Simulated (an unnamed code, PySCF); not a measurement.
Dimer: NH3 (SMILES N) (first 4 atoms) with CHF3 (SMILES FC(F)F); geometry from B3LYP-D3(BJ)/def2-TZVP, rigid monomers moved along the line of their centres of mass till N1···H9 is 3.17 Å.
(charge 0, multiplicity 1):
```xyz
9

N     -0.073    -0.100     0.029
H      0.720    -0.606    -0.349
H     -0.911    -0.581    -0.278
H     -0.078     0.817    -0.403
F      1.322     0.534     4.693
C      0.099     0.156     4.277
F     -0.791     1.053     4.742
F     -0.181    -1.034     4.841
H      0.058     0.093     3.188
```

Monomers are frozen at their geometry in the pair; levels with a basis set take the counterpoise correction.

Cores are frozen in the correlated methods. CBS(a, b) extrapolates the correlation energy as X⁻³ and adds the Hartree–Fock energy of set b.

Run with the unnamed code (Gaussian orbitals); PySCF for the dispersion terms. Each number belongs to the level named beside it.

PBE/def2-TZVPPD gives -2.44 kcal/mol for the interaction energy.

Q: How do the other levels lie against it? Give each less PBE: PBE-D3(BJ)/def2-TZVPPD, r2SCAN/def2-TZVPPD, B3LYP/def2-TZVPPD, wB97M-V/def2-TZVPPD, MP2/CBS(aug-cc-pVDZ, aug-cc-pVTZ), MP2/CBS(aug-cc-pVDZ, aug-cc-pVTZ) + ΔCCSD(T)/aug-cc-pVDZ.

A: PBE-D3(BJ)/def2-TZVPPD -0.23; r2SCAN/def2-TZVPPD 0.17; B3LYP/def2-TZVPPD 0.15; wB97M-V/def2-TZVPPD -0.18; MP2/CBS(aug-cc-pVDZ, aug-cc-pVTZ) -0.18; MP2/CBS(aug-cc-pVDZ, aug-cc-pVTZ) + ΔCCSD(T)/aug-cc-pVDZ -0.19 kcal/mol. 2 of 6 lie above PBE; the widest gap is to PBE-D3(BJ)/def2-TZVPPD.

The unnamed code is a program for electronic structure.
